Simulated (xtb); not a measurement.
xtb input:

```bash
xtb mol.xyz --gfn 2 --sp --chrg -1 --uhf 1
```
mol.xyz:
```
2

K     -0.00000000    -0.00000000    -0.73765491
F      0.00000000     0.00000000     1.55727147
```

### Question
Predict the final energy.

### Answer
-5.07986 Eh (GFN2-xTB).
